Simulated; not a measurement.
`BB[SiH2]C` at its PBE0-D4/def2-TZVP geometry, where that method's forces vanish. Charge 0, multiplicity 1.

```xyz
12

B    -0.7433   -1.2834    1.9791
B    -0.3126   -1.2398    0.4337
Si    0.7346    0.4081   -0.1183
C     0.0280    1.1961   -1.6704
H    -0.0191   -1.6922    2.8453
H    -1.7747   -0.7861    2.3455
H    -0.5136   -2.0330   -0.4403
H     2.1247   -0.0816   -0.3687
H     0.8275    1.4346    0.9591
H     0.0064    0.4769   -2.4916
H     0.6338    2.0524   -1.9750
H    -0.9916    1.5480   -1.4986
```

(1) What forces (eV/Å) does ωB97M-V/def2-TZVPP give on these atoms in the Gaussian-basis code of the program? (An estimate is asked.)

Results:

(1) The program gave:
```
B1  -0.056 -0.008  0.209
B2   0.015 -0.024 -0.152
Si3  0.122  0.010  0.053
C4   0.008  0.019 -0.009
H5  -0.092  0.055 -0.132
H6   0.140 -0.066 -0.065
H7   0.017  0.096  0.131
H8  -0.151  0.061  0.024
H9  -0.016 -0.107 -0.107
H10  0.000  0.055  0.055
H11 -0.057 -0.068  0.013
H12  0.071 -0.024 -0.018
```

Wall times of runs on this molecule (12 atoms): PBE0-D4/def2-TZVPP single point, 4.3 s; B97M-V/def2-TZVPP single point, 15 s; PBE0-D4/def2-TZVP relaxation, 1.8 min; PBE0-D4/def2-TZVP vibrational analysis, 3.5 min. They ran on 2 threads of Arm Neoverse V1. The hosts were shared, and the program was a development build.
